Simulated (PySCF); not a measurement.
HBrGeS (SMILES [SH][Ge][Br]), singlet, geometry from GFN2-xTB; PBE0/6-31G, SS(V)PE(acetonitrile) in PySCF.

The PySCF input:
```python
from pyscf import gto, scf, dft, solvent

mol = gto.Mole()
mol.atom = '''
    Ge    0.17820493   -0.97952960    0.10829729
    Br    0.81806829    1.27700871    0.09018701
    S    -2.00414445   -0.70869642   -0.39150633
    H    -2.26863656   -2.01121513   -0.35795711
'''
mol.basis = '6-31g'
mol.verbose = 4
mol.build()

mf = dft.RKS(mol)
mf.xc = 'pbe0'
mf = mf.PCM()
mf.with_solvent.method = 'SS(V)PE'
mf.with_solvent.eps = 35.688
mf.kernel()
mf.analyze()
```

What the program printed (banner, timings and long lists left out):

```
PySCF version 2.14.0

[INPUT] verbose = 4
[INPUT] num. atoms = 4
[INPUT] num. electrons = 84
[INPUT] charge = 0
[INPUT] spin (= nelec alpha-beta = 2S) = 0
[INPUT] symmetry False subgroup None
[INPUT] Mole.unit = angstrom
[INPUT] Symbol           X                Y                Z      unit          X                Y                Z       unit  Magmom
[...]
nuclear repulsion = 474.607550980179
number of shells = 31
number of NR pGTOs = 230
number of NR cGTOs = 69
basis = 6-31g
ecp = {}

******** <class 'pyscf.solvent._attach_solvent.PCMRKS'> ********
method = PCMRKS
initial guess = minao
damping factor = 0
level_shift factor = 0
DIIS = <class 'pyscf.scf.diis.CDIIS'>
diis_start_cycle = 1
diis_space = 8
diis_damp = 0
SCF conv_tol = 1e-09
SCF conv_tol_grad = None
SCF max_cycles = 50
direct_scf = True
direct_scf_tol = 1e-13
XC library pyscf.dft.libxc version 7.1.2
    S. Lehtola, C. Steigemann, M. J. T. Oliveira, and M. A. L. Marques,  SoftwareX 7, 1–5 (2018)
XC functionals = pbe0
    C. Adamo and V. Barone,  J. Chem. Phys. 110, 6158 (1999)
    M. Ernzerhof and G. E. Scuseria,  J. Chem. Phys. 110, 5029 (1999)
radial grids:
    Treutler-Ahlrichs [JCP 102, 346 (1995); DOI:10.1063/1.469408] (M4) radial grids

becke partition: Becke, JCP 88, 2547 (1988); DOI:10.1063/1.454033
pruning grids: <function nwchem_prune>
grids dens level: 3
symmetrized grids: False
atomic radii adjust function: <function treutler_atomic_radii_adjust>
small_rho_cutoff = 0
******** <class 'pyscf.solvent.pcm.PCM'> (In testing) ********

WARN: PCM is an experimental feature. It is still in testing.
Features and APIs may be changed in the future.

lebedev_order = 29 (302 grids per sphere)
eps = 35.688
frozen = False
Set gradient conv threshold to 3.16228e-05
Initial guess from minao.
tot grids = 69752
PCM E_diel = -0.000639868088355376
Solvent Energy = -0.000639868088355376
init E= -5046.95958635814
[...]
PCM E_diel = -0.026626962610405
Solvent Energy = -0.026626962610405
cycle= 1 E= -5048.50064155773  delta_E= -1.54  |g|= 0.354  |ddm|= 2.18
[...]
PCM E_diel = -0.00524199556458663
Solvent Energy = -0.00524199556458663
cycle= 2 E= -5048.47795069219  delta_E= 0.0227  |g|= 0.451  |ddm|= 1.35
[...]
PCM E_diel = -0.0116206845418328
Solvent Energy = -0.0116206845418328
cycle= 3 E= -5048.54492187205  delta_E= -0.067  |g|= 0.0479  |ddm|= 0.752
[...]
PCM E_diel = -0.0114235587063415
Solvent Energy = -0.0114235587063415
cycle= 4 E= -5048.54525248909  delta_E= -0.000331  |g|= 0.0109  |ddm|= 0.0594
[...]
PCM E_diel = -0.0114821742215419
Solvent Energy = -0.0114821742215419
cycle= 5 E= -5048.54527612887  delta_E= -2.36e-05  |g|= 0.00265  |ddm|= 0.0173
[...]
PCM E_diel = -0.0114730192912287
Solvent Energy = -0.0114730192912287
cycle= 6 E= -5048.5452779038  delta_E= -1.77e-06  |g|= 0.000664  |ddm|= 0.00471
[...]
PCM E_diel = -0.0114779352646464
Solvent Energy = -0.0114779352646464
cycle= 7 E= -5048.54527804947  delta_E= -1.46e-07  |g|= 4.04e-05  |ddm|= 0.00112
[...]
PCM E_diel = -0.0114783137919674
Solvent Energy = -0.0114783137919674
cycle= 8 E= -5048.54527805045  delta_E= -9.81e-10  |g|= 1.21e-05  |ddm|= 0.000135
[...]
PCM E_diel = -0.011477446563217
Solvent Energy = -0.011477446563217
Extra cycle  E= -5048.54527805045  delta_E= 6.37e-12  |g|= 1.44e-05  |ddm|= 5.98e-05
converged SCF energy = -5048.54527805045
**** SCF Summaries ****
Total Energy =                       -5048.545278050446541
Nuclear Repulsion Energy =             474.607550980179212
One-electron Energy =                -7975.768302309545106
Two-electron Energy =                 2452.626950725481947
Two-electron Coulomb Energy =         2648.551528719286125
DFT Exchange-Correlation Energy =     -195.924577993804121
HOMO-LUMO gap [eV] =                     4.618749539250587
**** MO energy ****
[...]
 ** Mulliken pop on meta-lowdin orthogonal AOs  **
 ** Mulliken pop  **
 ** Mulliken atomic charges  **
charge of    0Ge =      0.40643
charge of    1Br =     -0.27423
charge of    2S =     -0.28016
charge of    3H =      0.14795
Dipole moment(X, Y, Z, Debye):  0.18659, -4.76418,  0.37725
```
